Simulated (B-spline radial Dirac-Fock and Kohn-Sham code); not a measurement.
Level of theory: configuration-average Dirac-Fock orbitals; a radial B-spline solver.

**Question.** This computed X-ray form factor belongs to an atom or ion in its tabulated ground configuration. Which?

```
sin θ/λ (Å⁻¹)     f₀
         0.35  3.993
          0.5  3.985
          0.8  3.962
          1.1  3.928
          1.2  3.915
          1.4  3.885
          1.6  3.851
            3  3.519
            6  2.601
```

**Answer.** Th⁸⁶⁺, with 4 electrons in [He] 2s2. f₀ tends to the number of electrons as s goes to zero, which the first rows give only roughly, and the rate of fall reflects the nuclear charge, 90.

**Question.** This computed X-ray form factor belongs to an atom or ion in its tabulated ground configuration. Which?

```csv
sin θ/λ (Å⁻¹),f₀
0.05,16.840
0.2,14.759
0.5,9.198
1,5.760
1.2,4.881
1.6,3.326
2,2.296
3,1.338
4,1.044
```

**Answer.** Ti⁵⁺, with 17 electrons in [Ne] 3s2 3p5. f₀ tends to the number of electrons as s goes to zero, which the first rows give only roughly, and the rate of fall reflects the nuclear charge, 22.

**Question.** This computed X-ray form factor belongs to an atom or ion in its tabulated ground configuration. Which?

| sin θ/λ (Å⁻¹) | f₀ |
| --- | --- |
| 0.04 | 28.978 |
| 0.22 | 28.361 |
| 0.36 | 27.345 |
| 0.6 | 24.792 |
| 0.99 | 19.671 |
| 2.13 | 8.566 |
| 2.75 | 6.219 |
| 5.89 | 2.549 |
| 7.6 | 1.666 |

**Answer.** Ce²⁹⁺, with 29 electrons in [Ar] 3d10 4s1. f₀ tends to the number of electrons as s goes to zero, which the first rows give only roughly, and the rate of fall reflects the nuclear charge, 58.

**Question.** This computed X-ray form factor belongs to an atom or ion in its tabulated ground configuration. Which?

```
sin θ/λ (Å⁻¹)      f₀
         0.03  36.989
         0.04  36.980
         0.07  36.940
         0.29  35.998
          0.6  33.037
         0.97  28.142
         2.51  13.584
         3.18  10.384
         5.13   5.473
```

**Answer.** Rn⁴⁹⁺, with 37 electrons in [Kr] 4d1. f₀ tends to the number of electrons as s goes to zero, which the first rows give only roughly, and the rate of fall reflects the nuclear charge, 86.

**Question.** This computed X-ray form factor belongs to an atom or ion in its tabulated ground configuration. Which?

| sin θ/λ (Å⁻¹) | f₀ |
| --- | --- |
| 0.07 | 57.855 |
| 0.23 | 56.462 |
| 0.45 | 52.424 |
| 0.56 | 49.701 |
| 1.11 | 33.873 |
| 1.4 | 26.825 |
| 2.21 | 16.411 |
| 2.77 | 13.551 |
| 5.49 | 5.843 |

**Answer.** Pu³⁶⁺, with 58 electrons in [Kr] 4d10 4f12. f₀ tends to the number of electrons as s goes to zero, which the first rows give only roughly, and the rate of fall reflects the nuclear charge, 94.
